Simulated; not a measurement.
Q: Calculated with a radial shooting solver on a logarithmic mesh with Libxc functionals: scalar-relativistic Kohn-Sham, LB94 model potential, spin-polarised, spherical densities, finite nucleus; open shells are filled with parallel spins first (spin-orbit coupling, left out, can overturn this in heavy ions); Fermi nuclear charge, rms radius of each element as measured or else 0.836 A^(1/3) + 0.57 fm. Response by self-consistent Sternheimer equations with the Hartree and adiabatic LDA kernel, the relativistic mass of each level held fixed and spin-orbit coupling left out. For heavy and open-shell atoms this level of theory can miss by tens of per cent. Estimate the static dipole polarisabilities of P ([Ne] 3s2 3p3) and At+ ([Hg] 6p4) and the C6 coefficients of the three pairs.

A: alpha = 27.58 and 23.04 bohr^3; C6 = 205.6 (P-P), 209.6 (P-At+), 226.2 (At+-At+) hartree bohr^6.

Of two timed runs behind this, the shorter needed 0.5 s of wall time and the longer 2.2 s, on one thread (processor not recorded).
